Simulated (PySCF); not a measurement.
Compound: C₉H₁₅B.
Structure used (PBE0-D3(BJ)/def2-SVP), in Å, numbered top down from 1:
```
atom  x, y, z in Å
C1    -0.7183   -1.6479   -0.1461
B2     0.4310   -0.8342   -0.8349
C3     0.0071    0.4562   -1.6174
C4    -0.3370    1.3523   -0.3814
C5    -1.4628    0.7084    0.4382
C6    -1.0249   -0.6442    1.0147
C7     0.2239   -0.4500    1.8843
C8     1.3668    0.1823    1.0797
C9     1.8022   -0.7768   -0.0778
C10    0.9045    1.5266    0.5027
H11   -1.6260   -1.7896   -0.7535
H12   -0.4195   -2.6177    0.2817
H13    0.8061    0.9371   -2.2032
H14   -0.8874    0.3518   -2.2512
H15   -0.6698    2.3423   -0.7375
H16   -2.3581    0.5760   -0.1922
H17   -1.7516    1.3838    1.2614
H18   -1.8393   -1.0528    1.6372
H19   -0.0224    0.1959    2.7443
H20    0.5477   -1.4195    2.2984
H21    2.2285    0.3523    1.7476
H22    2.6320   -0.3177   -0.6375
H23    2.1451   -1.7314    0.3510
H24    1.7201    1.9850   -0.0812
H25    0.6752    2.2223    1.3278
```

Level of theory: TDDFT CAM-B3LYP/def2-SVPD, vertical, gas phase, core orbitals frozen in the response (PySCF 2.14.0, density-fitted response routines).

Ground-to-excited transition dipoles (e·a0, same axes as the geometry; the sign carries no meaning), for the states with f of 0.002 or more among the lowest 10:

```tsv
state	E (eV)	μx	μy	μz
S1	5.765	-0.110	0.052	-0.075
S2	5.767	-0.086	-0.100	0.054
S3	7.308	0.128	-0.063	0.090
S4	7.309	0.102	0.118	-0.064
S5	7.678	0.074	-0.053	0.064
S6	7.678	-0.080	-0.070	0.033
S8	7.925	0.134	-0.354	-0.440
S9	8.027	-0.155	0.148	-0.166
S10	8.027	0.213	0.157	-0.059
```

(1) Work out the oscillator strengths.

(2) What is the point group, and which symmetry does each of these states have?

(3) Which bond between heavy atoms lies closest to the direction of the S8 transition dipole?

(4) How is the summed strength of these states shared among x, y and z?

(5) What peak molar absorption coefficient would the strongest computed level give as a lone Gaussian band 0.4 eV wide at half height?

Results:

(1) f = (2/3) ΔE |μ|² with ΔE in hartree (27.2114 eV).

| state | \|μ\|² (au) | \|μ\| (D) | f |
| --- | --- | --- | --- |
| S1 | 0.020 | 0.36 | 0.003 |
| S2 | 0.020 | 0.36 | 0.003 |
| S3 | 0.028 | 0.43 | 0.005 |
| S4 | 0.029 | 0.43 | 0.005 |
| S5 | 0.012 | 0.28 | 0.002 |
| S6 | 0.012 | 0.28 | 0.002 |
| S8 | 0.337 | 1.47 | 0.065 |
| S9 | 0.074 | 0.69 | 0.014 |
| S10 | 0.073 | 0.69 | 0.014 |

(2) C3v. From a totally symmetric ground state, an allowed state transforms like the component of the dipole operator along its μ. Polarised along the main axis, so A1: S8. Polarised across the main axis, so E: S1, S2, S3, S4, S5, S6, S9 and S10.

(3) C3–C4, C1–C6 and C8–C9, at 3° from it; next C4–C10, C6–C7, C4–C5, C8–C10, C7–C8 and C5–C6 at 71°.

(4) (2/3) Σ ΔE μα² gives 0.027 for x, 0.040 for y and 0.048 for z, 0.115 in all.

(5) ε(max) = 2.175×10⁸ f / FWHM, with the width in cm⁻¹. S8: 2.175×10⁸ × 0.0654 / 3226 ≈ 4400 L mol⁻¹ cm⁻¹.

S1/S2, S3/S4, S5/S6 and S9/S10 coincide within about 0.01 eV; within a degenerate level the directions of the single components are arbitrary.

The TDDFT CAM-B3LYP/def2-SVPD run behind this (25 atoms in its input) took 8.7 min of wall time on one thread of Arm Neoverse V1, with a peak memory of 1.7 GiB. The host was shared with other jobs.
